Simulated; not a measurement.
Geometry optimisation, UKS PBE/def2-SVP.

The input (input.yaml):

```yaml
crystal:
  periodic: [false, false, false]
  atoms:
    - { symbol: Ge, position_ang: [0.0, 0.0, 0.0] }
    - { symbol: H, position_ang: [0.0, 0.0, 1.8] }
    - { symbol: Ge, position_ang: [2.2632, 0.0, -0.7992] }
    - { symbol: H, position_ang: [2.7487, -1.4611, -0.9782] }
    - { symbol: H, position_ang: [2.3309, 0.7367, -2.1612] }
    - { symbol: H, position_ang: [3.1736, 0.7244, 0.225] }
    - { symbol: F, position_ang: [-0.7913, 1.3709, -0.5594] }
    - { symbol: F, position_ang: [-0.7913, -1.3709, -0.5594] }
    - { symbol: F, position_ang: [0.0, 0.0, 3.02] }
magnetization:
  spin_polarized: true
  initial_magnetization: 1
basis:
  gaussian: { orbitals: def2-SVP }
hamiltonian:
  xc: pbe
relax:
  f_tol: 0.15
  max_steps: 25
  restrain:
    - { distance: [1, 8], at: 2.12, k: 30.0 }
    - { distance: [0, 1], at: 1.55, k: 30.0 }
```

Run as:

```bash
$ dft run input.yaml --threads 4 --pin off --max-ram 5120MiB --backend cpu --events-out ev --progress --plain --runs-dir out
```

**Question.** Where does it end, and by what steps?

**Answer.** The run ended unconverged. The restraints hold the end off the free minimum; the threshold counts their pulls, which the force column leaves out. Restrained pairs: H2–F9 (1.22 → 2.17 Å), Ge1–H2 (1.80 → 1.54 Å). After 24 steps the energy has fallen by 0.825 eV (the restraints' own energy left out); F9 moved furthest, 1.53 Å.

```csv
step,energy less start (eV),largest force component (eV/Å),accepted
0,0.0000,3.029,yes
1,0.6646,1.734,yes
2,1.0570,2.120,yes
3,1.1102,0.969,yes
4,1.0916,0.948,yes
5,1.1077,0.638,no
6,1.0812,0.869,yes
7,1.0704,0.821,yes
8,1.0647,0.673,yes
9,1.0116,0.768,yes
10,0.9632,0.772,yes
11,0.9189,0.752,yes
12,0.8100,0.821,yes
13,0.7125,0.875,yes
14,0.5899,1.002,yes
15,0.3440,1.087,yes
16,0.0415,0.906,yes
17,-0.0719,3.883,yes
18,-0.5064,1.743,yes
19,-0.6114,1.113,yes
20,-0.7047,0.945,yes
21,-0.6631,1.098,yes
22,-0.7678,1.396,yes
23,-0.8027,1.407,yes
24,-0.8250,1.483,yes
```

```xyz
9
Properties=species:S:1:pos:R:3
Ge -0.330 -0.085 0.534
H -1.263 -0.581 1.648
Ge 2.354 0.137 -0.654
H 2.887 -1.296 -0.400
H 2.172 0.450 -2.163
H 3.161 1.219 0.105
F -0.579 1.559 -0.007
F -0.345 -1.151 -0.870
F 0.877 -0.253 1.796
```

Run time: 76 s on 4 threads of Arm Neoverse V2 (shared host), peak memory 0.32 GiB.
